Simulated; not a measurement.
An input meant for C₂₄H₈ClMnN₈⁻, that is MnCl tetracyanoporphyrin with one electron more (charge -1, doublet; with a point charge).

```yaml
crystal:
  periodic: [false, false, false]
  atoms:
    - {symbol: N, position_ang: [3.330113, 5.026219, -0.058183]}
    - {symbol: C, position_ang: [2.685694, 4.054766, -0.057729]}
    - {symbol: C, position_ang: [1.896748, 2.864500, -0.064221]}
    - {symbol: C, position_ang: [2.574626, 1.635859, -0.066840]}
    - {symbol: C, position_ang: [4.008273, 1.510084, -0.071891]}
    - {symbol: C, position_ang: [4.279492, 0.172402, -0.070413]}
    - {symbol: C, position_ang: [3.008029, -0.501811, -0.064583]}
    - {symbol: N, position_ang: [1.975309, 0.401548, -0.075450]}
    - {symbol: C, position_ang: [2.862252, -1.897461, -0.059640]}
    - {symbol: C, position_ang: [4.052490, -2.686411, -0.050128]}
    - {symbol: N, position_ang: [5.024408, -3.330097, -0.047651]}
    - {symbol: C, position_ang: [1.633635, -2.575297, -0.063366]}
    - {symbol: C, position_ang: [1.507913, -4.008952, -0.068384]}
    - {symbol: C, position_ang: [0.170235, -4.280181, -0.067991]}
    - {symbol: C, position_ang: [-0.503958, -3.008700, -0.062668]}
    - {symbol: N, position_ang: [0.399376, -1.975953, -0.073105]}
    - {symbol: C, position_ang: [-1.899592, -2.862909, -0.058142]}
    - {symbol: C, position_ang: [-2.688533, -4.053142, -0.048630]}
    - {symbol: N, position_ang: [-3.332538, -5.024873, -0.046389]}
    - {symbol: C, position_ang: [-2.577405, -1.634259, -0.062593]}
    - {symbol: C, position_ang: [-4.011068, -1.508561, -0.067703]}
    - {symbol: C, position_ang: [-4.282308, -0.170879, -0.069694]}
    - {symbol: C, position_ang: [-3.010866, 0.503328, -0.065574]}
    - {symbol: N, position_ang: [-1.978074, -0.400014, -0.074203]}
    - {symbol: C, position_ang: [-2.865111, 1.898953, -0.063838]}
    - {symbol: C, position_ang: [-4.055365, 2.687909, -0.057800]}
    - {symbol: N, position_ang: [-5.026835, 3.332303, -0.058777]}
    - {symbol: C, position_ang: [-1.636473, 2.576842, -0.067730]}
    - {symbol: C, position_ang: [-1.510763, 4.010478, -0.074061]}
    - {symbol: C, position_ang: [-0.173073, 4.281703, -0.073982]}
    - {symbol: C, position_ang: [0.501138, 3.010263, -0.067721]}
    - {symbol: N, position_ang: [-0.402215, 1.977493, -0.076816]}
    - {symbol: H, position_ang: [4.704534, 2.347679, -0.077104]}
    - {symbol: H, position_ang: [5.247004, -0.327878, -0.074118]}
    - {symbol: H, position_ang: [2.345562, -4.705170, -0.072836]}
    - {symbol: H, position_ang: [-0.330087, -5.247664, -0.072043]}
    - {symbol: H, position_ang: [-4.707296, -2.346197, -0.070673]}
    - {symbol: H, position_ang: [-5.249809, 0.329429, -0.074624]}
    - {symbol: H, position_ang: [-2.348376, 4.706714, -0.079050]}
    - {symbol: H, position_ang: [0.327195, 5.249227, -0.078910]}
    - {symbol: Mn, position_ang: [-0.001353, 0.001073, 0.219592]}
    - {symbol: Cl, position_ang: [-0.000828, 0.003440, 2.487459]}
basis:
  gaussian: {orbitals: STO-3G, fitting: {mean_field: cc-pVTZ-jkfit}, point_charges: [{charge: 1.00, position_ang: [8.451, 0.825, -0.935]}]}
total_charge: -1
magnetization: {spin_polarized: true, initial_magnetization: 1}
hamiltonian: {xc: {name: wPBEh}}
accuracy: high
scf: {lower_state_search: full}
output: {forces: true}
```

```sh
$ dft run in.yaml --threads 2 --pin off --events-out ev --progress --plain --max-ram 22528MiB --backend cuda --devices 0, --max-vram 18GiB
```

(1) Predict how the program answers.

## Answers

(1) The program refused the input.
```
Functional definition: wPBEh
Error: [file] the basis set cc-pVTZ-JKFIT has no functions for Mn
```

Timing: the run behind this (42 atoms in its input) lasted 1.2 s of wall time on one NVIDIA H100 GPU, with 2 threads of AMD EPYC 7R13. The host and GPU were shared, so the time is rough. The program was a development build.
